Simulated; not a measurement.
A set of 12 reactions (substitution), with CCSD(T)/CBS values in kJ/mol:

```csv
reaction,ΔE
`CCCCOCCCC` + HCl → `CCCCCl` + `CCCCO`,-20.4
`CC(C)C(C)Cl` + `[OH][GaH][OH]` → `C[O][GaH][OH]` + `CC(C)CCl`,71.1
`CC[CH2][SbH2]` + `[AlH2][SH]` → `CCC[S][AlH2]` + `[SbH3]`,31.2
`CC/C=[CH]/[AlH2]` + `C#CO` → `C#COCC` + `C=[CH][AlH2]`,41.5
`B[Si](C)(F)Cl` + `S[SiH2]S` → `CS[SiH2]S` + `B[SiH](F)Cl`,61.0
`FCC1(F)CC1` + `B[NH][GeH3]` → `B[N]([GeH3])CF` + `FC1CC1`,21.0
`C[S][AlH][CH2]F` + `N[SiH2]F` → `FCN[SiH2]F` + `C[S][AlH2]`,16.0
`C#CCCCC` + `CNCS` → `CNCSC` + `C#CCCC`,-1.9
`C[O][GaH][OH]` + `[OH][Hf]([OH])([Cl])[Cl]` → `C[O][Hf]([OH])([Cl])[Cl]` + `[OH][GaH][OH]`,-17.4
`[CH3][GaH][Se]C` + `[SH][Ge][Cl]` → `C[S][Ge][Cl]` + `C[Se][GaH2]`,45.4
`NC(F)(F)N[SiH3]` + NH₃ → `NC(N)(F)F` + `N[SiH3]`,4.2
`CCCCCCl` + `N[SiH](N)O` → `CO[SiH](N)N` + `CCCCCl`,58.6
```

Computed with an electronic-structure code on PBE0-D4/def2-TZVP structures; ΔE is electronic, products minus reactants. CCSD(T)/CBS is the MP2 limit (def2-TZVPP, def2-QZVPP) plus CCSD(T) − MP2 in def2-TZVPP, frozen cores. This one scheme is used for every species. DFT in def2-TZVPP. B3LYP here is the variant with VWN-RPA as its local correlation; programs differ in this. def2 core potentials past Kr. For Ga, Ge, Hf, Sb, Se outer-core shells are correlated without core-valence functions, which leaves a few kJ/mol of doubt a bond. Scalar relativity is left out up to krypton. One conformer a species, not always the lowest.

(1) Give the mean, mean absolute and largest difference (level minus CCSD(T)/CBS, kJ/mol) for: PBE0-D4, B3LYP-D4, ωB97M-V, B2PLYP, PBE, r2SCAN, HF/def2-TZVPP, MP2/def2-TZVPP, SCS-MP2/def2-TZVPP, CCSD(T)/def2-TZVPP, MP2/def2-QZVPP, HF/CBS(def2), MP2/CBS(def2), CCSD/CBS(def2). (Estimate.)

The largest T1 diagnostic in the set is 0.015, for `[OH][GaH][OH]` (customary mark 0.02).

CCSD(T)/CBS is a level of theory with its own doubt, and the functionals carry their triple-zeta basis error, so these figures describe this set and don't rank the functionals.

Results:

(1) The calculation gave: 
```tsv
level	mean	mean absolute	largest
PBE0-D4	-2.7	3.2	-9.0
B3LYP-D4	-4.2	4.5	-12.3
ωB97M-V	-1.3	2.3	-7.3
B2PLYP	-3.4	3.4	-10.1
PBE	-4.8	4.8	-11.4
r2SCAN	-2.9	3.5	-7.6
HF/def2-TZVPP	-6.0	7.0	-21.9
MP2/def2-TZVPP	0.6	2.2	4.4
SCS-MP2/def2-TZVPP	-1.6	2.0	-5.7
CCSD(T)/def2-TZVPP	-0.7	2.2	4.9
MP2/def2-QZVPP	0.9	2.5	6.2
HF/CBS(def2)	-6.1	7.1	-22.1
MP2/CBS(def2)	1.2	2.9	7.7
CCSD/CBS(def2)	0.2	1.0	-2.3
```

Wall times of runs on species here (2 to 27 atoms): PBE0-D4/def2-TZVPP single point (45 runs), 0.2 to 15 s each on 2 to 5 threads, plus one NVIDIA H100 GPU for 6 of the runs; wB97M-V/def2-TZVPP single point (45 runs), 0.8 to 24 s each on 2 to 5 threads, plus one NVIDIA H100 GPU for 6 of the runs; PBE0-D4/def2-TZVP relaxation (45 runs), 0.65 to 92 s each on 2 to 5 threads, plus one NVIDIA H100 GPU for 7 of the runs; PBE0-D4/def2-TZVP vibrational analysis (29 runs), 1.5 s to 5 min each on 2 to 4 threads, plus one NVIDIA H100 GPU for 2 of the runs. They ran on various AMD EPYC, Arm Neoverse and Intel Xeon processors (where recorded). Some hosts and some GPUs were shared, so the times are rough. The program was a development build.
